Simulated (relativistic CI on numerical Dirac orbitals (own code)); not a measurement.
# Level scheme of Rn78+

Computed by Dirac-Coulomb-Breit CI, orbitals from a KLI potential per configuration, model QED, unscaled Slater integrals (own radial code, finite nucleus).

Configuration list (outside the closed core 1s2): 2s2 2p4, 2s 2p5, 2p6, 2s2 2p3 3s, 2p5 3s, 2s2 2p3 3p, 2p5 3p, 2s2 2p3 3d, 2p5 3d, 2s 2p4 3s, 2s 2p4 3p, 2s 2p4 3d, 2s2 2p3 4s, 2s2 2p3 4p, 2s2 2p3 4d, 2s2 2p3 4f. Levels of other configurations are missing.

The lowest level is 2s2 2p4 3P_2, with 67 % of that term; Hund's rules for 2s2 2p4 give 3P with J = 2, in agreement.

```csv
No.,Configuration,Term,J,E (eV),%,Lifetime (s)
1,2s2 2p4,3P,2,0.0,67,
2,2s2 2p4,1S,0,77.0,66,7.00e-03
3,2s2 2p4,3P,1,2841.6,100,4.30e-12
4,2s2 2p4,1D,2,2859.8,67,9.70e-12
5,2s 2p5,3P°,2,3362.6,100,2.21e-14
6,2s 2p5,1P°,1,3468.6,64,9.05e-15
7,2s2 2p4,3P,0,5741.3,65,1.34e-12
8,2s 2p5,3P°,0,6221.4,100,1.10e-14
9,2s 2p5,3P°,1,6263.6,64,1.05e-14
10,2p6,1S,0,6877.7,99,5.46e-15
11,2p3(2P°) 3s,3P°,2,11669.8,49,3.95e-15
12,2p3(2P°) 3s,1P°,1,11681.1,33,1.70e-15
13,2p3(2P°) 3p,3P,1,11826.7,33,2.68e-13
14,2p3(2P°) 3p,3D,2,11827.4,26,1.65e-13
15,2p3(2P°) 3p,3D,3,12643.3,51,1.04e-13
16,2p3(4S°) 3p,3P,1,12644.3,34,1.04e-13
17,2p3(2P°) 3p,3P,2,12680.5,46,1.08e-13
18,2p3(2D°) 3p,3P,0,12713.7,68,6.31e-14
19,2p3(2P°) 3d,3D°,2,12787.5,33,3.33e-15
20,2p3(2P°) 3d,3F°,3,12796.8,27,1.03e-14
21,2p3(2P°) 3d,3D°,1,12801.9,36,1.28e-15
22,2p3(2P°) 3d,3P°,0,12808.7,65,2.01e-13
23,2p3(2P°) 3d,3F°,4,12982.4,52,2.01e-12
24,2p3(4S°) 3d,3D°,2,12997.0,34,5.12e-16
25,2p3(2P°) 3d,3D°,3,13015.1,49,2.28e-16
26,2p3(4S°) 3d,3D°,1,13032.0,31,3.37e-16
27,2p3(4S°) 3s,5S°,2,14495.6,55,7.36e-15
28,2p3(4S°) 3s,3S°,1,14510.7,55,1.64e-15
29,2p3(2D°) 3s,3D°,3,14519.6,100,5.64e-15
30,2p3(2D°) 3s,1D°,2,14531.2,67,1.78e-15
31,2p3(2P°) 3s,3P°,0,14590.2,100,3.86e-15
32,2p3(2P°) 3s,3P°,1,14593.7,67,2.85e-15
33,2p3(4S°) 3p,5P,1,14647.5,46,4.74e-13
34,2p3(2D°) 3p,3F,2,14655.3,34,2.79e-13
35,2p3(2D°) 3p,3F,3,14670.8,44,2.07e-13
36,2p3(2D°) 3p,3P,2,14727.5,49,1.49e-13
37,2p3(2P°) 3p,3D,1,14738.9,74,2.52e-13
38,2p3(2P°) 3p,3P,0,14803.5,65,1.55e-13
39,2s 2p4(3P)<4P> 3s,5P,3,14945.0,68,1.01e-14
40,2s 2p4(3P)<4P> 3s,3P,2,14984.1,58,1.92e-15
41,2s 2p4(1S)<2S> 3s,3S,1,15083.4,65,3.27e-15
42,2s 2p4(3P)<2P> 3s,1P,1,15093.4,34,1.63e-15
43,2s 2p4(3P)<2P> 3s,3P,2,15103.0,58,5.67e-15
44,2s 2p4(3P)<4P> 3p,3D°,3,15110.9,41,9.92e-16
45,2s 2p4(3P)<4P> 3p,5P°,2,15110.9,29,2.38e-15
46,2s 2p4(1S)<2S> 3s,1S,0,15132.1,65,3.40e-15
47,2s 2p4(1S)<2S> 3p,3P°,1,15243.4,50,9.51e-16
48,2s 2p4(3P)<2P> 3p,3P°,1,15244.7,33,8.95e-16
49,2s 2p4(1S)<2S> 3p,3P°,0,15244.9,77,1.86e-14
50,2s 2p4(3P)<2P> 3p,3D°,2,15246.1,30,1.42e-15
51,2p3(4S°) 3p,5P,3,15470.0,55,9.82e-14
52,2p3(4S°) 3p,3P,0,15471.0,100,8.67e-14
53,2p3(4S°) 3p,3P,2,15473.2,39,8.70e-14
54,2p3(2D°) 3p,1P,1,15487.8,52,8.10e-14
55,2p3(2D°) 3p,3F,4,15491.8,100,8.58e-14
56,2p3(2D°) 3p,3D,3,15492.7,71,9.54e-14
57,2p3(2D°) 3p,3P,1,15540.2,78,6.77e-14
58,2p3(2D°) 3p,1D,2,15551.4,50,6.57e-14
59,2p3(2P°) 3p,3P,1,15579.1,52,1.11e-13
60,2p3(2P°) 3p,3D,2,15579.9,41,8.55e-14
61,2p3(4S°) 3d,5D°,1,15623.7,48,2.22e-15
62,2p3(2D°) 3d,3F°,2,15625.0,41,2.91e-15
63,2p3(4S°) 3d,5D°,0,15626.6,55,1.27e-15
64,2p3(2D°) 3d,3G°,3,15630.3,42,1.52e-15
65,2p3(2D°) 3d,3G°,4,15643.1,50,2.08e-13
66,2p3(2D°) 3d,3F°,3,15662.1,39,3.20e-16
67,2p3(2D°) 3d,3D°,2,15665.9,39,2.93e-16
68,2p3(2D°) 3d,3P°,1,15673.0,47,2.51e-16
69,2p3(2P°) 3d,3F°,2,15714.7,71,6.13e-15
70,2p3(2P°) 3d,3D°,1,15741.1,49,2.79e-16
```

Energies count from the lowest computed level; ° marks odd parity; lifetimes are radiative, by E1, M1, E2, M2 decay to levels of this space only. Percentages are summed over parent terms; the parents shown are those of the largest component, closed shells are left out there, and <> holds an intermediate term.

The mean weight of the leading LS term, summed over parents, in these 70 levels is 56 %, and that of the leading jj configuration (from the same eigenvectors) 100 %, so jj coupling describes them better and the LS labels are nominal.

At this charge energies of transitions that change n are usually good to better than 1 %, and those within a shell (Δn = 0) to a few per cent.

LS names give the leading component of a level, which can be under half, so a name can repeat, a term be missing and a line seem to break the LS rules.

Run time: the calculation behind this took 0.9 s of wall time on one thread (processor not recorded).
